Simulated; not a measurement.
All-electron atom: Cd in [Kr] 4d10 5s2 (the NIST ground configuration). Calculated with a radial shooting solver on a logarithmic mesh with Libxc functionals: scalar-relativistic Kohn-Sham, RPBE, spin-polarised, spherical densities, finite nucleus; Fermi nuclear charge, rms radius 4.6087 fm.

Unscreened Slater integrals over Kohn-Sham orbitals (cm^-1). They are taken over the spin-up orbitals.

F0(5s,5s): 68208
F0(5s,4d): 85410
G2(5s,4d): 12628
F0(5s,4p): 88039
G1(5s,4p): 4514.2
F0(5s,4s): 88613
G0(5s,4s): 2948.9
F0(4d,4d): 155680
F2(4d,4d): 76435
F4(4d,4d): 49677
F0(4d,4p): 176120
F2(4d,4p): 86030
G1(4d,4p): 108150
G3(4d,4p): 65970
F0(4d,4s): 181600
G2(4d,4s): 79575
F0(4p,4p): 205700
F2(4p,4p): 107740
F0(4p,4s): 214350
G1(4p,4s): 145430
F0(4s,4s): 224300

Cost: the calculation behind this needed 0.22 s of wall time on one thread (processor not recorded).
